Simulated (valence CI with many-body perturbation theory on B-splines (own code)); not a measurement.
## Lv CIII: electric-dipole lines

Level of theory: relativistic CI+MBPT: four valence electrons over a frozen Dirac-Fock core [Ne], radial functions for each j: 11 s, 11 p, 9 d, 7 f, 5 g, 2 h, 1 i, with the one-electron correlation potential Σ1, the two-electron term Σ2, the three-electron term Σ3, Breit, model QED; selected CI, second order for the rest (own B-spline code, finite nucleus).

The last digits are not significant, and no measured levels were compared; by estimate large intervals hold to a few tenths of a per cent, small ones and those within an open d or f shell to about a per cent. The start configuration was taken from a lighter ion of the sequence.

Lines 201 to 243 of 243 in falling wavelength, among levels below 666.84 Ry, chosen from the strongest by gf and those to the six lowest levels. Wavelengths and rates use the calculated energies. Electric multipoles are in the length gauge, E1 and E2 with the static RPA response of the core. Weak lines are less certain than strong ones. Lines between different terms over intervals too small for the method are left out, as are lines whose strength nearly cancels. Where a level lies close to another of its J and parity, the split of strength between their lines is uncertain. The highest levels of a list are the least certain.

Levels are named by their leading jj configuration (3d3/2^4 stands for four electrons in 3d with j = 3/2), which in mixed levels can hold well under half, so a name can repeat and another be missing. Letters in brackets count levels of one name in rising energy.

| λ vac (Å) | Upper | Lower | A (s⁻¹) | S (a.u.) with core polarisation | S without |
| --- | --- | --- | --- | --- | --- |
| 2.610 | (3s^2 3p3/2 3d5/2) J=2 [a] | (3s^2 3p1/2 3p3/2) J=1 | 3.17e+10 | 1.39e-06 | 1.41e-06 |
| 2.610 | (3s^2 3p3/2 3d5/2) J=2 [b] | (3s^2 3p1/2 3p3/2) J=1 | 1.16e+11 | 5.10e-06 | 5.16e-06 |
| 2.607 | (3s 3p1/2 3p3/2 3d5/2) J=2 [b] | (3s 3p1/2^2 3p3/2) J=2 | 9.20e+11 | 4.02e-05 | 4.06e-05 |
| 2.607 | (3s 3p1/2 3p3/2 3d5/2) J=2 [c] | (3s 3p1/2^2 3p3/2) J=1 | 3.79e+11 | 1.66e-05 | 1.67e-05 |
| 2.606 | (3s 3p1/2 3p3/2 3d5/2) J=1 [c] | (3s 3p1/2^2 3p3/2) J=1 | 8.44e+10 | 2.21e-06 | 2.24e-06 |
| 2.606 | (3s 3p1/2 3p3/2 3d5/2) J=2 [d] | (3s^2 3p1/2 3d3/2) J=2 | 8.57e+09 | 3.74e-07 | 3.78e-07 |
| 2.605 | (3s 3p1/2 3p3/2 3d5/2) J=0 | (3s 3p1/2^2 3p3/2) J=1 | 4.02e+12 | 3.51e-05 | 3.55e-05 |
| 2.602 | (3s 3p1/2 3p3/2 3d5/2) J=3 [c] | (3s 3p1/2^2 3p3/2) J=2 | 1.62e+12 | 9.84e-05 | 9.95e-05 |
| 2.600 | (3s^2 3p3/2 3d5/2) J=3 | (3s^2 3p1/2 3p3/2) J=2 | 1.75e+10 | 1.06e-06 | 1.07e-06 |
| 2.597 | (3s 3p1/2 3p3/2 3d5/2) J=1 [b] | (3s 3p1/2^2 3p3/2) J=2 | 6.84e+11 | 1.77e-05 | 1.79e-05 |
| 2.597 | (3s 3p1/2 3p3/2 3d5/2) J=2 [d] | (3s 3p1/2^2 3p3/2) J=1 | 3.40e+11 | 1.47e-05 | 1.48e-05 |
| 2.595 | (3p1/2^2 3p3/2 3d3/2) J=3 | (3s^2 3p1/2 3p3/2) J=2 | 3.74e+11 | 2.26e-05 | 2.29e-05 |
| 2.594 | (3s 3p1/2 3d3/2^2) J=2 [a] | (3s^2 3p1/2 3p3/2) J=2 | 4.39e+10 | 1.89e-06 | 1.91e-06 |
| 2.592 | (3p1/2^2 3p3/2 3d3/2) J=1 | (3s^2 3p1/2 3p3/2) J=2 | 2.35e+10 | 6.05e-07 | 6.15e-07 |
| 2.592 | (3p1/2^2 3p3/2 3d3/2) J=0 | (3s^2 3p1/2 3p3/2) J=1 | 1.36e+11 | 1.17e-06 | 1.19e-06 |
| 2.591 | (3p1/2^2 3d3/2^2) J=2 | (3s^2 3p1/2 3d3/2) J=2 | 1.84e+11 | 7.90e-06 | 8.01e-06 |
| 2.588 | (3s^2 3p3/2 3d5/2) J=1 | (3s^2 3p1/2 3p3/2) J=2 | 5.79e+11 | 1.49e-05 | 1.50e-05 |
| 2.587 | (3s 3p1/2 3d3/2^2) J=2 [a] | (3s^2 3p1/2 3p3/2) J=1 | 5.76e+10 | 2.46e-06 | 2.49e-06 |
| 2.585 | (3s 3p1/2 3p3/2 3d5/2) J=2 [c] | (3s 3p1/2^2 3p3/2) J=2 | 1.20e+11 | 5.11e-06 | 5.17e-06 |
| 2.585 | (3p1/2^2 3p3/2 3d3/2) J=1 | (3s^2 3p1/2 3p3/2) J=1 | 1.06e+11 | 2.72e-06 | 2.77e-06 |
| 2.584 | (3s 3p1/2 3p3/2 3d5/2) J=1 [c] | (3s 3p1/2^2 3p3/2) J=2 | 3.25e+10 | 8.30e-07 | 8.36e-07 |
| 2.584 | (3s 3p1/2 3p3/2 3d5/2) J=3 [d] | (3s 3p1/2^2 3p3/2) J=2 | 3.67e+09 | 2.19e-07 | 2.20e-07 |
| 2.582 | (3p1/2^2 3d3/2^2) J=2 | (3s 3p1/2^2 3p3/2) J=1 | 3.44e+11 | 1.46e-05 | 1.48e-05 |
| 2.581 | (3s^2 3p3/2 3d5/2) J=1 | (3s^2 3p1/2 3p3/2) J=1 | 4.10e+10 | 1.04e-06 | 1.06e-06 |
| 2.578 | (3s 3p1/2 3d3/2^2) J=3 | (3s^2 3p1/2 3p3/2) J=2 | 1.56e+10 | 9.24e-07 | 9.31e-07 |
| 2.576 | (3s^2 3d3/2 3d5/2) J=3 | (3s^2 3p1/2 3d3/2) J=2 | 2.22e+09 | 1.31e-07 | 1.32e-07 |
| 2.575 | (3s 3p1/2 3p3/2 3d5/2) J=2 [d] | (3s 3p1/2^2 3p3/2) J=2 | 5.71e+11 | 2.41e-05 | 2.43e-05 |
| 2.568 | (3s^2 3d3/2 3d5/2) J=2 | (3s^2 3p1/2 3d3/2) J=2 | 8.40e+10 | 3.51e-06 | 3.55e-06 |
| 2.563 | (3s^2 3d3/2 3d5/2) J=1 | (3s^2 3p1/2 3d3/2) J=2 | 1.14e+10 | 2.84e-07 | 2.87e-07 |
| 2.561 | (3p1/2^2 3d3/2^2) J=2 | (3s 3p1/2^2 3p3/2) J=2 | 1.36e+10 | 5.64e-07 | 5.69e-07 |
| 2.559 | (3s^2 3d3/2 3d5/2) J=2 | (3s 3p1/2^2 3p3/2) J=1 | 4.14e+10 | 1.71e-06 | 1.73e-06 |
| 2.556 | (3p1/2^2 3d3/2^2) J=0 | (3s 3p1/2^2 3p3/2) J=1 | 7.60e+10 | 6.26e-07 | 6.41e-07 |
| 2.554 | (3s^2 3d3/2 3d5/2) J=1 | (3s 3p1/2^2 3p3/2) J=1 | 7.73e+09 | 1.91e-07 | 1.93e-07 |
| 2.547 | (3s^2 3d3/2 3d5/2) J=3 | (3s 3p1/2^2 3p3/2) J=2 | 1.81e+11 | 1.03e-05 | 1.04e-05 |
| 2.541 | (3s 3p1/2 3d3/2^2) J=0 | (3s^2 3p1/2 3p3/2) J=1 | 9.44e+09 | 7.65e-08 | 7.67e-08 |
| 2.538 | (3s^2 3d3/2 3d5/2) J=2 | (3s 3p1/2^2 3p3/2) J=2 | 1.10e+09 | 4.43e-08 | 4.51e-08 |
| 2.536 | (3s 3p1/2 3d3/2^2) J=2 [b] | (3s^2 3p1/2 3p3/2) J=2 | 4.73e+10 | 1.90e-06 | 1.93e-06 |
| 2.533 | (3s 3p1/2 3d3/2^2) J=1 [b] | (3s^2 3p1/2 3p3/2) J=1 | 5.92e+09 | 1.43e-07 | 1.43e-07 |
| 2.533 | (3s^2 3d3/2 3d5/2) J=1 | (3s 3p1/2^2 3p3/2) J=2 | 1.80e+11 | 4.33e-06 | 4.37e-06 |
| 2.529 | (3s 3p1/2 3d3/2^2) J=2 [b] | (3s^2 3p1/2 3p3/2) J=1 | 1.30e+11 | 5.18e-06 | 5.24e-06 |
| 1.599 | (3s 3p1/2 3p3/2^2) J=1 [b] | (3s^2 3p1/2^2) J=0 | 7.82e+10 | 4.73e-07 | 4.76e-07 |
| 1.464 | (3p1/2^2 3p3/2 3d3/2) J=1 | (3s^2 3p1/2^2) J=0 | 5.38e+09 | 2.50e-08 | 2.52e-08 |
| 1.463 | (3s^2 3p3/2 3d5/2) J=1 | (3s^2 3p1/2^2) J=0 | 1.35e+10 | 6.24e-08 | 6.33e-08 |

Timing: the calculation behind this took 3.8 min on one thread of Arm Neoverse V1. The host was shared, so the time is rough.
